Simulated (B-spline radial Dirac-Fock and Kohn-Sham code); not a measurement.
**Magnetic form factor of the 3d shell of Ra⁶¹⁺**

System: Ra⁶¹⁺ in the configuration [Ar] 3d9.

Calculated with a radial finite-basis atomic code, using configuration-average Dirac-Fock orbitals. ⟨j_K⟩ is the integral of the 3d radial density with the spherical Bessel function j_K(4πsr), s = sin θ/λ.

```csv
s (Å⁻¹),⟨j0⟩,⟨j2⟩,⟨j4⟩
0,1.0000,0.0000,0.0000
0.05,0.9996,0.0002,0.0000
0.1,0.9983,0.0007,0.0000
0.15,0.9962,0.0015,0.0000
0.2,0.9933,0.0027,0.0000
0.25,0.9895,0.0042,0.0000
0.3,0.9849,0.0060,0.0000
0.35,0.9796,0.0081,0.0000
0.4,0.9734,0.0106,0.0000
0.45,0.9664,0.0133,0.0001
0.5,0.9587,0.0164,0.0001
0.6,0.9411,0.0232,0.0002
0.7,0.9207,0.0311,0.0004
0.8,0.8978,0.0399,0.0007
0.9,0.8724,0.0495,0.0011
1,0.8449,0.0598,0.0016
1.1,0.8156,0.0705,0.0023
1.2,0.7846,0.0817,0.0032
1.4,0.7188,0.1046,0.0056
1.6,0.6496,0.1274,0.0089
```

Radial moments of the shell: ⟨r²⟩ = 0.02288, ⟨r⁴⟩ = 0.0008849, ⟨r⁶⟩ = 5.191e-05 in powers of bohr.
